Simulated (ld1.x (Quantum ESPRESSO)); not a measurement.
## Cutoff test, Fe, RRKJ

| Item | Value |
| --- | --- |
| Element | Fe |
| Generator | ld1.x (Quantum ESPRESSO) 7.5 |
| Type | norm-conserving RRKJ (Kleinman–Bylander form) |
| Functional | PBE |
| Relativity | scalar-relativistic |
| Frozen core | [Ne] |
| Valence charge | 16 |
| Reference configuration | 3s2 3p6 3d6.5 4s1.5 4p0 |
| Partial waves | 3s (bound): rc 1.30 bohr; 3d (bound): rc 1.00 bohr; 4f channel at 0.4 Ry: rc 1.40 bohr; 3p (bound): rc 1.00 bohr |
| Local potential | the p channel |
| Core correction | none |
| rho0 | 0.005 |

Occupied shells without a wave of their own: 4s. They enter only through the test configuration that unscreens the potential.

The pseudo-atom Hamiltonian at the reference potential is diagonalised in spherical Bessel functions j_l(qr) that vanish at 20 bohr, with q² up to the cutoff. All-electron valence levels (Ry): 3s -6.7287, 4s -0.3483, 3d -0.4028, 3p -4.2373, 4p -0.0792.

Question: How do the lowest levels (Ry) of each channel move with the cutoff, and are there ghosts?

Answer:

| cutoff (Ry) | s #1 | s #2 | s #3 | d #1 | f #1 | p #1 | p #2 | p #3 | Σ f·Δε (mRy) |
| --- | --- | --- | --- | --- | --- | --- | --- | --- | --- |
| 8 | -4.8086 | -0.2264 | 0.0188 | 0.0566 | 0.1100 | -1.4686 | -0.0134 | 0.0773 | 23617.1 |
| 18 | -4.9702 | -0.2401 | 0.0169 | 0.0559 | 0.1100 | -3.1151 | -0.0491 | 0.0587 | 13389.4 |
| 30 | -5.4819 | -0.2665 | 0.0137 | 0.0551 | 0.1100 | -3.9588 | -0.0703 | 0.0519 | 7258.8 |
| 50 | -6.3931 | -0.3211 | 0.0077 | 0.0496 | 0.1100 | -4.2211 | -0.0789 | 0.0497 | 3745.7 |
| 70 | -6.6703 | -0.3400 | 0.0058 | -0.0373 | 0.1100 | -4.2336 | -0.0796 | 0.0495 | 2522.5 |
| 110 | -6.7285 | -0.3447 | 0.0053 | -0.3341 | 0.1100 | -4.2363 | -0.0796 | 0.0495 | 454.3 |
| 160 | -6.7287 | -0.3447 | 0.0053 | -0.4020 | 0.1100 | -4.2373 | -0.0796 | 0.0495 | 6.4 |
| 260 | -6.7287 | -0.3447 | 0.0053 | -0.4029 | 0.1100 | -4.2374 | -0.0796 | 0.0495 | 0.1 |
| 400 | -6.7287 | -0.3447 | 0.0053 | -0.4029 | 0.1100 | -4.2374 | -0.0796 | 0.0495 | 0.0 |

Result: no extra level below or beside the all-electron valence levels (s, d, f, p tested); 10 mRy is reached at 160 Ry and 1 mRy at 200 Ry.

Its largest configuration-test error is +322 meV.

Timing: the run behind this took 7.4 s on one thread (processor not recorded).
